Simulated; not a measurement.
C2H3AuFN⁻, that is Au(NCMe)F with one electron more, relaxed as a doublet with UKS PBE0-D4/def2-SVPD, starting from the PBE0-D4/def2-SVP geometry of the neutral singlet. Force threshold 0.02 eV/Å.

In the def2 sets Au takes a core potential; there is no spin–orbit coupling. No other spin state of charge -1 was run.

Start:

```xyz
8

Au   -0.768   -1.895   -1.908
N    -0.232   -0.585   -0.588
C     0.083    0.197    0.199
C     0.478    1.178    1.186
H    -0.222    1.160    2.034
H     0.473    2.183    0.740
H     1.490    0.955    1.553
F    -1.301   -3.192   -3.216
```

| step | energy (eV) | largest force component (eV/Å) | SCF passes |
| --- | --- | --- | --- |
| 1 | -10011.4670 | 1.083 | 286 |
| 2 | -10011.5044 | 1.076 | 152 |
| 3 | -10011.5598 | 1.906 | 82 |
| 4 | -10011.6017 | 1.895 | 61 |
| 5 | -10011.7067 | 1.887 | 57 |
| 6 | -10011.9963 | 2.367 | 49 |
| 7 | -10012.2231 | 1.576 | 46 |
| 8 | -10012.4434 | 0.784 | 44 |
| 9 | -10012.5618 | 0.517 | 45 |
| 10 | -10012.6038 | 0.424 | 44 |
| 11 | -10012.6219 | 0.225 | 41 |
| 12 | -10012.6349 | 0.247 | 42 |
| 13 | -10012.6657 | 1.244 | 46 |
| 14 | -10012.6871 | 1.224 | 42 |
| 15 | -10012.7063 | 0.744 | 41 |
| 16 | -10012.7146 | 0.422 | 42 |
| 17 | -10012.7166 | 0.056 | 42 |
| 18 (rejected) | -10012.7155 | 0.094 | 41 |
| 19 | -10012.7172 | 0.005 | 40 |

Force components are those of the run's own axes.

End:

```xyz
8

Au   -0.5886   -1.5426   -1.5965
N     0.7636   -0.1590   -1.1641
C     0.9976    0.6282   -0.2691
C     0.3152    0.9434    1.0295
H    -0.5868    0.3142    1.1660
H     0.0236    2.0046    1.0612
H     1.0029    0.7758    1.8729
F    -1.9275   -2.9645   -2.1000
```

By distances, no bond broke or formed. The bond that changes most is Au1–F8, from 1.92 to 2.02 Å (atoms count from 1).

No frequencies were taken in this run, so the end may be a saddle point.

Hardware: 4 threads of Arm Neoverse V2 on a shared host. Wall time 2.1 min, peak host memory 0.64 GiB.
